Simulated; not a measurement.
Input (RPA@PBE/cc-pVQZ):

Input:
```yaml
crystal:
  periodic: [false, false, false]
  atoms:
    - {symbol: C, position_ang: [-2.03021267, 0.91163379, 0.84250509]}
    - {symbol: C, position_ang: [-0.93833435, -0.07263228, 0.61356073]}
    - {symbol: C, position_ang: [-1.46767137, -1.34126963, -0.06863272]}
    - {symbol: C, position_ang: [0.22886989, 0.57227764, -0.15068870]}
    - {symbol: C, position_ang: [1.46279245, -0.30306346, -0.25497844]}
    - {symbol: O, position_ang: [2.49759506, 0.47350476, -0.85603961]}
    - {symbol: H, position_ang: [-1.81203651, 1.96525313, 0.95488714]}
    - {symbol: H, position_ang: [-3.04379430, 0.58003405, 1.02474809]}
    - {symbol: H, position_ang: [-0.54435831, -0.37806739, 1.59989741]}
    - {symbol: H, position_ang: [-2.32108705, -1.74583160, 0.47851463]}
    - {symbol: H, position_ang: [-1.79582995, -1.11950700, -1.08679872]}
    - {symbol: H, position_ang: [-0.70752121, -2.12159611, -0.11868966]}
    - {symbol: H, position_ang: [-0.10018932, 0.84836859, -1.15639563]}
    - {symbol: H, position_ang: [0.51882531, 1.49858803, 0.35215814]}
    - {symbol: H, position_ang: [1.76393947, -0.63962325, 0.74650655]}
    - {symbol: H, position_ang: [1.25609013, -1.19366468, -0.85867112]}
    - {symbol: H, position_ang: [3.27253773, -0.08366816, -0.97843578]}
basis:
  gaussian:
    orbitals: cc-pVQZ
hamiltonian:
  xc: pbe
magnetization: {spin_polarized: true, initial_magnetization: 1}
correlation: {method: rpa, electrons: outside_noble_gas}
```

Output:

```
WARN dft: RAYON_NUM_THREADS=12 ignored (pool sized by the plan → 12); use --threads N
Functional definition: PBE
integrals: 8.20 GiB planned
3830 factors; integrals over basis functions are off by at most 1.1e-3 eV
0.87 GiB of the device are held for the grids
10.36 GiB of device memory are held for the factors and their scratch space
mean field: 11.05 GiB planned
mean field evaluation 1: about -7383.2553 eV, gradient 6.6e1 eV
mean field evaluation 2: about -7383.2535 eV, gradient 6.6e1 eV
mean field evaluation 4: about -7402.5803 eV, gradient 1.3e1 eV
mean field evaluation 8: about -7403.2627 eV, gradient 1.8e-1 eV
mean field evaluation 16: about -7403.2640 eV, gradient 3.3e-4 eV
mean field -7403.26402416 eV, -272.0649347752 hartree, gradient 4.8e-6 eV, S^2 0.753721; 0 other end points of the search recorded, 0 dependent functions left out
6 core orbitals not correlated
reference -7363.61639101 eV, -270.6079111313 hartree; 19, 18 occupied and 635, 636 virtual orbitals, 3830 factors
Total energy: -7416.48341455 eV, -272.5507384116 hartree
```
